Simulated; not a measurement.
Nudged elastic band run: BClF₂H₂O

Input:

```yaml
crystal:
  periodic: [false, false, false]
  atoms:
    - { symbol: B, position_ang: [0.050515, -0.104725, 0.155156] }
    - { symbol: Cl, position_ang: [-0.06964, 0.55338, 1.872321] }
    - { symbol: F, position_ang: [1.167934, 0.220494, -0.49434] }
    - { symbol: F, position_ang: [-1.100641, -0.050529, -0.552128] }
    - { symbol: O, position_ang: [0.164968, -1.7395, 0.454709] }
    - { symbol: H, position_ang: [-0.675268, -2.100634, 0.083562] }
    - { symbol: H, position_ang: [0.111632, -1.808087, 1.441419] }
basis:
  gaussian: { orbitals: "6-31G*" }
hamiltonian:
  xc: lda
neb:
  order_check: false
  images: 9
  f_tol: 0.03
  max_iterations: 60
  final_atoms:
    - { symbol: B, position_ang: [-0.0542947, -0.39195862, -0.6989436] }
    - { symbol: Cl, position_ang: [0.55305844, -0.74443934, 3.34177544] }
    - { symbol: F, position_ang: [0.75875224, 0.63332658, -0.63598629] }
    - { symbol: F, position_ang: [-0.62097496, -0.72444345, -1.84398937] }
    - { symbol: O, position_ang: [-0.29900286, -1.10494783, 0.43407435] }
    - { symbol: H, position_ang: [-0.91777236, -1.85200681, 0.30611842] }
    - { symbol: H, position_ang: [0.22973419, -0.84513152, 2.05765005] }
  initial_path:
    images:
      - { positions_ang: [[0.050515, -0.104725, 0.155156], [-0.06964, 0.55338, 1.872321], [1.167934, 0.220494, -0.49434], [-1.100641, -0.050529, -0.552128], [0.164968, -1.7395, 0.454709], [-0.675268, -2.100634, 0.083562], [0.111632, -1.808087, 1.441419]] }
      - { positions_ang: [[0.0406088, -0.08436282, 0.1231657], [-0.05642969, 0.44514159, 1.93888644], [1.16343661, 0.1748789, -0.52795449], [-1.1086624, -0.04187659, -0.57513137], [0.14619885, -1.71568029, 0.47289056], [-0.63505247, -2.12233188, 0.05330879], [0.09940029, -1.68536992, 1.47553337]] }
      - { positions_ang: [[0.0307026, -0.06400064, 0.09117541], [-0.04321938, 0.33690319, 2.00545188], [1.15893923, 0.1292638, -0.56156899], [-1.1166838, -0.03322418, -0.59813474], [0.12742971, -1.69186057, 0.49107212], [-0.59483694, -2.14402976, 0.02305558], [0.08716858, -1.56265284, 1.50964774]] }
      - { positions_ang: [[0.0207964, -0.04363846, 0.05918511], [-0.03000907, 0.22866478, 2.07201731], [1.15444184, 0.0836487, -0.59518348], [-1.12470521, -0.02457177, -0.6211381], [0.10866056, -1.66804086, 0.50925367], [-0.55462141, -2.16572764, -0.00719763], [0.07493688, -1.43993575, 1.54376211]] }
      - { positions_ang: [[0.0108902, -0.02327628, 0.02719482], [-0.01679876, 0.12042638, 2.13858275], [1.14994446, 0.0380336, -0.62879798], [-1.13272661, -0.01591936, -0.64414147], [0.08989142, -1.64422115, 0.52743523], [-0.51440588, -2.18742552, -0.03745084], [0.06270517, -1.31721867, 1.57787648]] }
      - { positions_ang: [[0.000984, -0.0029141, -0.00479548], [-0.00358845, 0.01218797, 2.20514819], [1.14544707, -0.00758149, -0.66241247], [-1.14074801, -0.00726695, -0.66714484], [0.07112227, -1.62040144, 0.54561679], [-0.47419034, -2.2091234, -0.06770404], [0.05047346, -1.19450159, 1.61199086]] }
      - { positions_ang: [[-0.01007174, -0.080723, -0.1436251], [0.10774093, -0.13913749, 2.43247364], [1.0681081, 0.12060012, -0.65712723], [-1.0367934, -0.15070225, -0.90251375], [-0.00290276, -1.51731071, 0.5233083], [-0.56290675, -2.13770009, 0.00706045], [0.08632561, -1.12462758, 1.70112269]] }
      - { positions_ang: [[-0.02112748, -0.15853191, -0.28245473], [0.21907031, -0.29046295, 2.65979909], [0.99076914, 0.24878173, -0.651842], [-0.93283879, -0.29413755, -1.13788265], [-0.07692778, -1.41421999, 0.50099981], [-0.65162315, -2.06627677, 0.08182494], [0.12217775, -1.05475356, 1.79025453]] }
      - { positions_ang: [[-0.03218322, -0.23634081, -0.42128435], [0.33039969, -0.44178842, 2.88712454], [0.91343017, 0.37696335, -0.64655676], [-0.82888418, -0.43757285, -1.37325156], [-0.15095281, -1.31112927, 0.47869132], [-0.74033955, -1.99485345, 0.15658943], [0.1580299, -0.98487955, 1.87938637]] }
      - { positions_ang: [[-0.04323896, -0.31414972, -0.56011398], [0.44172906, -0.59311388, 3.11444999], [0.83609121, 0.50514496, -0.64127152], [-0.72492957, -0.58100815, -1.60862046], [-0.22497784, -1.20803855, 0.45638283], [-0.82905596, -1.92343013, 0.23135393], [0.19388205, -0.91500554, 1.96851821]] }
      - { positions_ang: [[-0.0542947, -0.39195862, -0.6989436], [0.55305844, -0.74443934, 3.34177544], [0.75875224, 0.63332658, -0.63598629], [-0.62097496, -0.72444345, -1.84398937], [-0.29900286, -1.10494783, 0.43407435], [-0.91777236, -1.85200681, 0.30611842], [0.22973419, -0.84513152, 2.05765005]] }
```

Command:

```bash
$ dft run input.yaml --threads 1 --pin off --max-ram 2048MiB --backend cpu --events-out ev --progress --plain --runs-dir out
```

Output, in part (warnings, iteration lines, the closing report on the highest movable image, with atoms numbered from 0):

```
NEB end point (image 0): max|allowed force component| = 1.191e-2 eV/Å (the criterion of neb.relax_end_points is 1.000e-2)
NEB end point (image 10): max|allowed force component| = 1.206e-2 eV/Å (the criterion of neb.relax_end_points is 1.000e-2)
NEB iter   1: max|band force component| = 1.140e1 eV/Å  barrier→ = 3.3118 eV  barrier← = 3.3183 eV  Δτ_max = 0.1968 Å  (283 SCF iters)
NEB iter   2: max|band force component| = 3.528e0 eV/Å  barrier→ = 1.2476 eV  barrier← = 1.2542 eV  Δτ_max = 0.1980 Å  (281 SCF iters)
NEB iter   3: max|band force component| = 3.618e0 eV/Å  barrier→ = 0.8632 eV  barrier← = 0.8698 eV  Δτ_max = 0.1005 Å  (275 SCF iters)
NEB iter   4: max|band force component| = 1.783e0 eV/Å  barrier→ = 0.8097 eV  barrier← = 0.8163 eV  Δτ_max = 0.1929 Å  (265 SCF iters)
NEB iter   5: max|band force component| = 1.168e0 eV/Å  barrier→ = 0.7692 eV  barrier← = 0.7758 eV  Δτ_max = 0.1945 Å  (279 SCF iters)
NEB iter   6: max|band force component| = 2.863e0 eV/Å  barrier→ = 0.7080 eV  barrier← = 0.7145 eV  Δτ_max = 0.0998 Å  (262 SCF iters)
NEB iter   7: max|band force component| = 2.277e0 eV/Å  barrier→ = 0.5599 eV  barrier← = 0.5664 eV  Δτ_max = 0.1002 Å  (258 SCF iters)
NEB iter   8: max|band force component| = 1.171e0 eV/Å  barrier→ = 0.4984 eV  barrier← = 0.5050 eV  Δτ_max = 0.1001 Å  (249 SCF iters)
NEB iter   9: max|band force component| = 7.361e-1 eV/Å  barrier→ = 0.5035 eV  barrier← = 0.5101 eV  Δτ_max = 0.0999 Å  (246 SCF iters)
NEB iter  10: max|band force component| = 4.288e-1 eV/Å  barrier→ = 0.5077 eV  barrier← = 0.5142 eV  CI = image 2  Δτ_max = 0.1005 Å  (248 SCF iters)
NEB iter  11: max|band force component| = 7.197e-1 eV/Å  barrier→ = 0.5398 eV  barrier← = 0.5464 eV  CI = image 2  Δτ_max = 0.0407 Å  (244 SCF iters)
NEB iter  12: max|band force component| = 2.065e-1 eV/Å  barrier→ = 0.5286 eV  barrier← = 0.5352 eV  CI = image 2  Δτ_max = 0.0164 Å  (248 SCF iters)
NEB iter  13: max|band force component| = 4.565e-2 eV/Å  barrier→ = 0.5263 eV  barrier← = 0.5329 eV  CI = image 2  Δτ_max = 0.0124 Å  (245 SCF iters)
NEB iter  14: max|band force component| = 4.371e-2 eV/Å  barrier→ = 0.5258 eV  barrier← = 0.5324 eV  CI = image 2  Δτ_max = 0.0121 Å  (236 SCF iters)
NEB iter  15: max|band force component| = 4.422e-2 eV/Å  barrier→ = 0.5255 eV  barrier← = 0.5320 eV  CI = image 2  Δτ_max = 0.0039 Å  (230 SCF iters)
NEB iter  16: max|band force component| = 1.459e-2 eV/Å  barrier→ = 0.5254 eV  barrier← = 0.5320 eV  CI = image 2  Δτ_max = 0.0000 Å  (459 SCF iters)
Total energy: -20618.27645390 eV, -757.7076841110 hartree
Atom 0 at     0.053331    -0.314549    -0.078124 Å, force     0.005824    -0.011091    -0.003939 eV/Å
Atom 1 at    -0.053429     0.173158     2.114721 Å, force     0.001576    -0.003028    -0.002706 eV/Å
Atom 2 at     1.173399     0.235092    -0.492970 Å, force     0.001066     0.002917     0.003979 eV/Å
Atom 3 at    -1.111501     0.015734    -0.615968 Å, force    -0.004146     0.001709     0.002249 eV/Å
Atom 4 at     0.163892    -1.721210     0.345772 Å, force    -0.005558     0.013223     0.012768 eV/Å
Atom 5 at    -0.684635    -2.183851     0.158013 Å, force     0.002318    -0.002027     0.001459 eV/Å
Atom 6 at     0.108443    -1.233975     1.529255 Å, force    -0.001080    -0.001704    -0.013809 eV/Å
Dipole moment:    -0.271035    -0.619133    -0.145497 e Å
```

It converged. A vibrational analysis at the climbing image gives one clearly imaginary mode, 741i cm⁻¹: a first-order saddle point. The orbitals stay closed-shell, which can raise the energy where a bond breaks towards radicals; this wasn't checked here.

Final band (atoms are numbered from 1 in the order of the input):

```
image  path coordinate (Å)  energy (kcal/mol)  B1–Cl2 (Å)  O5–H7 (Å)  Cl2–H7 (Å)
    0                 0.00                0.0        1.84       0.99        2.41
    1                 0.42                3.6        1.95       1.04        1.91
    2                 0.85               12.1        2.25       1.28        1.53
    3                 1.23                5.7        2.61       1.62        1.36
    4                 1.62                2.1        2.99       1.79        1.33
    5                 2.00                1.1        3.26       1.78        1.33
    6                 2.38                0.6        3.49       1.75        1.33
    7                 2.77                0.2        3.71       1.73        1.33
    8                 3.15                0.0        3.90       1.72        1.33
    9                 3.54               -0.1        4.04       1.72        1.33
   10                 3.92               -0.2        4.10       1.73        1.33
```

Time of the run: 3.4 min on 1 thread of Arm Neoverse V1, with other jobs on the host, peak memory 0.14 GiB.
